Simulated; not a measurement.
Consider the substitution at a C–O bond: `OC[SiH2]S` + `O=CO` → `O=COC[SiH2]S` + H₂O.

Program: an electronic-structure code. Geometries: PBE0-D4/def2-TZVP. ΔE: electronic, gas phase. CCSD(T)/CBS adds triple-zeta CCSD(T) − MP2 to the extrapolated MP2 energy (def2 sets, frozen cores). This one scheme is used for every species. Functionals use def2-TZVPP. B3LYP here is the variant with VWN-RPA as its local correlation; programs differ in this. One conformer a species, not always the lowest.

```csv
level,ΔE (kcal/mol),difference from CCSD(T)/CBS
PBE-D4,-1.3,1.4
r2SCAN-D4,-1.6,1.1
PBE0-D4,-1.0,1.7
B3LYP-D4,-1.5,1.2
ωB97X-V,-0.9,1.8
ωB97M-V,-0.9,1.8
B2PLYP,-1.1,1.6
PBE,-0.4,2.3
r2SCAN,-1.3,1.4
PBE0,-0.3,2.4
B3LYP,-0.2,2.5
HF/def2-TZVPP,0.7,3.4
MP2/def2-TZVPP,-2.3,0.4
SCS-MP2/def2-TZVPP,-1.7,1.0
CCSD/def2-TZVPP,-1.4,1.3
CCSD(T)/def2-TZVPP,-2.0,0.7
HF/def2-QZVPP,0.5,3.2
MP2/def2-QZVPP,-2.8,-0.1
SCS-MP2/def2-QZVPP,-2.2,0.5
HF/CBS(def2),0.5,3.2
MP2/CBS(def2),-3.0,-0.3
CCSD/CBS(def2),-2.1,0.6
CCSD(T)/CBS,-2.7,0
```

Largest T1 diagnostic among the species: 0.016.

The D4 term adds −1.3 kcal/mol with B3LYP and −0.8 kcal/mol with PBE0; it sums over pairs of atoms, weighted by their polarisabilities, and B3LYP, whose exchange is more repulsive, gets the larger term. In def2-TZVPP, CCSD(T) changes the Hartree–Fock value by −2.8 kcal/mol (the triples alone add −0.6 kcal/mol) and MP2 changes it by −3.1 kcal/mol.

CCSD(T)/CBS has its own doubt, a few kJ/mol and more with outer-core shells, so smaller differences from it don't rank the levels.

Wall times of runs on species here (3 to 12 atoms): PBE-D4/def2-TZVPP single point (4 runs), 0.25 to 3.2 s each on 2 to 4 threads, plus one NVIDIA H100 GPU for one of the runs; CCSD(T)/def2-QZVPP single point (2 runs), 1.4 s to 8 min each on 2 threads. They ran on AMD EPYC or AMD EPYC 7R13 (where recorded). Some hosts and some GPUs were shared, so the times are rough. The program was a development build.
